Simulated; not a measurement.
The numbers below are computed, except where a source is named.
The lawrencium ion Lr90+, configuration [Ne] 3s2 3p1.

Level of theory: non-relativistic Kohn-Sham, PBE, spin-polarised, spherical densities, point nucleus; open shells are filled with parallel spins first (spin-orbit coupling, left out, can overturn this in heavy ions); relativity is left out, which matters for an element this heavy (a radial shooting solver on a logarithmic mesh with Libxc functionals).

Energy parts (eV):
total: -593572.78
kinetic: 593557.62
electron-nucleus: -1218343.07
Hartree: 36428.56
exchange-correlation: -5215.89

Orbitals (lengths in bohr, moments of r in powers of bohr; <r^-3> diverges for s and p1/2; r(max) is where P^2 peaks; r(90%) holds 90 % of the orbital's charge):
orbital  occ.  eigenvalue (eV)  r(90%)      <r^2>    r(max)  <r^-3>
1s up       1        -136183.5  0.0260  0.0002871  0.009743       -
1s down     1        -136178.1  0.0260  0.0002871  0.009743       -
2s up       1        -31228.62  0.0921   0.004256   0.05221       -
2s down     1        -31223.97  0.0921   0.004254   0.05221       -
2p up       3        -30704.32  0.0815   0.003107   0.04031   41030
2p down     3        -30698.25  0.0815   0.003106   0.04032   41020
3s up       1        -13292.63   0.201    0.02213    0.1341       -
3s down     1        -13271.61   0.201    0.02215    0.1341       -
3p up       1        -13095.81   0.193    0.01972    0.1246   11300
3p down     0        -13074.58   0.193    0.01973    0.1246   11300
3d up       0        -12804.87   0.169    0.01427   0.09524    2115
3d down     0        -12788.25   0.168    0.01426   0.09512    2119
4s up       0        -7314.223   0.354    0.07152    0.2573       -
4s down     0        -7306.670   0.354    0.07160    0.2574       -

The highest occupied level is 3p up at -13095.8 eV. Summed over all electrons, <r^2> = 0.09172 bohr^2, which gives a Langevin (diamagnetic) susceptibility term of -0.0726 x 10^-6 cm^3/mol. For comparison, the ionisation energy in NIST's Atomic Spectra Database is 15600 eV (theoretical). In exact Kohn-Sham theory the highest level is minus the ionisation energy, but local and semilocal functionals leave it too shallow, through self-interaction and a potential that decays too fast; potentials with the right tail come closer. The density falls to 0.001 e/bohr^3 at r = 0.41 bohr. Virial ratio -V/T = 2.00003. Spin moment in Bohr magnetons: 1. The spin density at the nucleus is -10.30 e/bohr^3 (1s -17.91, 2s -4.87, 3s 12.48).

Cost: the calculation behind this took 0.08 s on one thread (processor not recorded).
